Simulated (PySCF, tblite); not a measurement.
A database entry of computed molecular properties. Lists by class give the value and the number of equivalent atoms.

```json
{
 "formula": "C8H7OP",
 "smiles": "C#C[P@H](=O)c1ccccc1",
 "charge": 0,
 "multiplicity": 1,
 "geometry_level": "GFN2-xTB",
 "atoms_angstrom": [
  ["C", 3.388, -0.54, 1.389],
  ["C", 2.709, -0.455, 0.401],
  ["P", 1.742, -0.235, -1.068],
  ["O", 2.236, 0.791, -1.984],
  ["C", 0.055, -0.001, -0.465],
  ["C", -0.528, -0.92, 0.398],
  ["C", -1.819, -0.708, 0.844],
  ["C", -2.521, 0.413, 0.427],
  ["C", -1.938, 1.326, -0.435],
  ["C", -0.644, 1.121, -0.882],
  ["H", 3.98, -0.633, 2.253],
  ["H", 1.761, -1.53, -1.587],
  ["H", 0.037, -1.786, 0.714],
  ["H", -2.281, -1.416, 1.517],
  ["H", -3.53, 0.573, 0.778],
  ["H", -2.491, 2.196, -0.757],
  ["H", -0.16, 1.815, -1.554]
 ],
 "electronic_structure_code": "PySCF",
 "results": {
  "GFN2-xTB geometry": {
   "point_group": "C1",
   "rotational_constants_GHz": [2.229, 0.803, 0.648]
  },
  "PBE0/pcSseg-1 ground state and GIAO shieldings, non-relativistic": {
   "dipole_D": 4.37,
   "homo_eV": -7.83,
   "lumo_eV": -1.17,
   "shift_vs_computed_TMS_C_by_class_ppm": [
    [138.1, 1],
    [137.1, 1],
    [136.1, 2],
    [133.9, 2],
    [96.9, 1],
    [86.2, 1]
   ],
   "shift_vs_computed_TMS_H_by_class_ppm": [
    [8.13, 1],
    [8.06, 2],
    [7.84, 1],
    [7.82, 2],
    [2.34, 1]
   ],
   "shielding_other_nuclei_by_class_ppm": [
    ["O", 264.9, 1],
    ["P", 363.4, 1]
   ],
   "charges_hirshfeld_e_by_atom": [-0.06, -0.11, 0.42, -0.38, -0.06, -0.04, -0.04, -0.04, -0.04, -0.03, 0.11, 0.0, 0.05, 0.05, 0.06, 0.06, 0.06]
  },
  "GFN2-xTB harmonic vibrations, gas phase": {
   "strongest_ir_bands_cm-1_km_per_mol_modes": [
    [677.3, 52.4, 1],
    [874.6, 156.4, 1],
    [1283.7, 255.9, 1],
    [2274.8, 195.1, 1],
    [3087.9, 48.4, 1],
    [3095.8, 42.8, 1]
   ],
   "zpe_kcal_per_mol": 75.5
  }
 }
}
```

With B = h/(8π²I), that is 505.379 GHz u Å² over I, the principal moments of inertia are 226.7, 629.7 and 780.1 u Å² (most abundant isotopes). The rotational constants make it an asymmetric top with κ = (2B − A − C)/(A − C) = -0.80, nearer the prolate limit (−1). The dipole equals about 14.6 × 10⁻³⁰ C·m (1 D = 3.33564 × 10⁻³⁰ C·m).

 NMR classes are plain means over equivalent atoms (diastereotopic ones count apart unless rotation or inversion swaps them), as if these changed places fast; in this geometry the members of some classes differ.

Conformer computed: `[CH:1]#[C:2][P@H:3](=[O:4])[c:5]1[cH:6][cH:7][cH:8][cH:9][cH:10]1`: C2–P3–C5–C6 -53°.

One conformer stands for the species.

Wall time with 17 atoms in the input: PBE0/pcSseg-1 NMR shielding in PySCF, 68 s, on one thread of Intel Xeon Platinum 8375C. The hosts were shared with other jobs, which can slow a run.
